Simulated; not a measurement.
A set of 12 reactions (ligand exchange), with CCSD(T)/CBS values in kJ/mol:

```json
{"reaction": "`F[SiH2]NC[SiH3]` + `[OH][GeH2][OH]` → `[OH][GeH2][O][SiH3]` + `CN[SiH2]F`", "ΔE": "-124.7"}
{"reaction": "`C[BH][SbH2]` + H₂Te → `[SbH2][TeH]` + `BC`", "ΔE": "-66.8"}
{"reaction": "`F[SiH]([SiH3])P` + `C[SiH2]O` → `C[SiH2]O[SiH3]` + `F[SiH2]P`", "ΔE": "-107.5"}
{"reaction": "`[CH3][GeH]([CH3])[SiH3]` + `[SiH3][NH][GeH3]` → `[SiH3][N]([SiH3])[GeH3]` + `[CH3][GeH2][CH3]`", "ΔE": "-45.4"}
{"reaction": "`F[SiH2]/N=[CH]/[GaH2]` + `CNC` → `C[N](C)[GaH2]` + `C=N[SiH2]F`", "ΔE": "-71.5"}
{"reaction": "`N[SiH2][AlH][SeH]` + NH₃ → `[NH2][AlH][SeH]` + `N[SiH3]`", "ΔE": "-97.0"}
{"reaction": "`[CH3][AlH][SiH2]S[SiH3]` + `[SiH3]S` → `[SiH3]S[SiH2]S[SiH3]` + `[CH3][AlH2]`", "ΔE": "-51.5"}
{"reaction": "`C#C[SiH]1CS1` + PH₃ → `P[SiH]1CS1` + `C#C`", "ΔE": "11.9"}
{"reaction": "`F[SiH2]N[SiH3]` + `C=N` → `C=N[SiH2]N[SiH3]` + H–F", "ΔE": "104.8"}
{"reaction": "`C#[C][Hf]([Cl])([Cl])[Cl]` + HBr → `[Cl][Hf]([Cl])([Cl])[Br]` + `C#C`", "ΔE": "-130.3"}
{"reaction": "`C[SiH2]N[SiH2]O` + `BN` → `BN[SiH2]O` + `C[SiH2]N`", "ΔE": "20.8"}
{"reaction": "`BCBCl` + `C=C(S)Cl` → `BSC(=C)Cl` + `CBCl`", "ΔE": "-84.6"}
```

Program: an electronic-structure code. Geometries: PBE0-D4/def2-TZVP. ΔE: electronic, gas phase. CBS: MP2 limit from def2 TZ/QZ plus the TZ coupled-cluster correction, frozen cores. This one scheme is used for every species. DFT in def2-TZVPP. B3LYP here is the variant with VWN-RPA as its local correlation; programs differ in this. def2 core potentials past Kr. For Br, Ga, Ge, Hf, Sb, Se, Te outer-core shells are correlated without core-valence functions, which leaves a few kJ/mol of doubt a bond. Scalar relativity is left out up to krypton. One conformer a species, not always the lowest. Close contacts that the SMILES don't draw, and that count in the energies: Ga···N 2.25 Å in `F[SiH2]/N=[CH]/[GaH2]`; H···Al 1.98 Å in `[CH3][AlH][SiH2]S[SiH3]`.

(1) Give the mean, mean absolute and largest difference (level minus CCSD(T)/CBS, kJ/mol) for: r2SCAN-D4, PBE0-D4, ωB97X-V, ωB97M-V, B2PLYP, r2SCAN, B3LYP, MP2/def2-TZVPP, CCSD(T)/def2-TZVPP, HF/def2-QZVPP, MP2/def2-QZVPP, HF/CBS(def2), MP2/CBS(def2), CCSD/CBS(def2). (An estimate is asked.)

The largest T1 diagnostic in the set is 0.015, for `F[SiH2]/N=[CH]/[GaH2]` (customary mark 0.02).

CCSD(T)/CBS is a level of theory with its own doubt, and the functionals carry their triple-zeta basis error, so these figures describe this set and don't rank the functionals.

Answers

(1) Computed: 
```json
{"level": "r2SCAN-D4", "mean": "3.1", "mean absolute": "3.9", "largest": "8.1"}
{"level": "PBE0-D4", "mean": "5.5", "mean absolute": "7.7", "largest": "18.9"}
{"level": "ωB97X-V", "mean": "1.8", "mean absolute": "1.9", "largest": "4.5"}
{"level": "ωB97M-V", "mean": "0.7", "mean absolute": "2.5", "largest": "-5.9"}
{"level": "B2PLYP", "mean": "-0.5", "mean absolute": "3.7", "largest": "6.8"}
{"level": "r2SCAN", "mean": "3.2", "mean absolute": "4.0", "largest": "8.7"}
{"level": "B3LYP", "mean": "1.7", "mean absolute": "4.6", "largest": "10.6"}
{"level": "MP2/def2-TZVPP", "mean": "-2.8", "mean absolute": "4.7", "largest": "-9.9"}
{"level": "CCSD(T)/def2-TZVPP", "mean": "2.1", "mean absolute": "2.8", "largest": "10.8"}
{"level": "HF/def2-QZVPP", "mean": "-6.8", "mean absolute": "14.2", "largest": "-33.4"}
{"level": "MP2/def2-QZVPP", "mean": "-4.2", "mean absolute": "4.8", "largest": "-11.7"}
{"level": "HF/CBS(def2)", "mean": "-6.9", "mean absolute": "14.3", "largest": "-33.8"}
{"level": "MP2/CBS(def2)", "mean": "-4.9", "mean absolute": "5.2", "largest": "-13.6"}
{"level": "CCSD/CBS(def2)", "mean": "-0.7", "mean absolute": "2.0", "largest": "-4.5"}
```

Wall times of runs on species here (2 to 14 atoms): PBE0-D4/def2-TZVPP single point (47 runs), 0.15 to 16 s each on 2 to 4 threads, plus one NVIDIA H100 GPU for 3 of the runs; wB97X-V/def2-TZVPP single point (47 runs), 0.4 to 36 s each on 2 to 4 threads, plus one NVIDIA H100 GPU for 3 of the runs; wB97M-V/def2-TZVPP single point (47 runs), 0.55 to 50 s each on 2 to 4 threads, plus one NVIDIA H100 GPU for 3 of the runs; CCSD(T)/def2-QZVPP single point (15 runs), 0.75 s to 6.2 min each on 2 to 4 threads, plus one NVIDIA H100 GPU for 5 of the runs; PBE0-D4/def2-TZVP relaxation (47 runs), 0.76 s to 2.6 min each on 2 to 4 threads, plus one NVIDIA H100 GPU for 4 of the runs; PBE0-D4/def2-TZVP vibrational analysis (40 runs), 1.2 s to 11 min each on 2 to 4 threads, plus one NVIDIA H100 GPU for one of the runs. They ran on various AMD EPYC, Arm Neoverse and Intel Xeon processors (where recorded). Some hosts and some GPUs were shared, so the times are rough. The program was a development build.
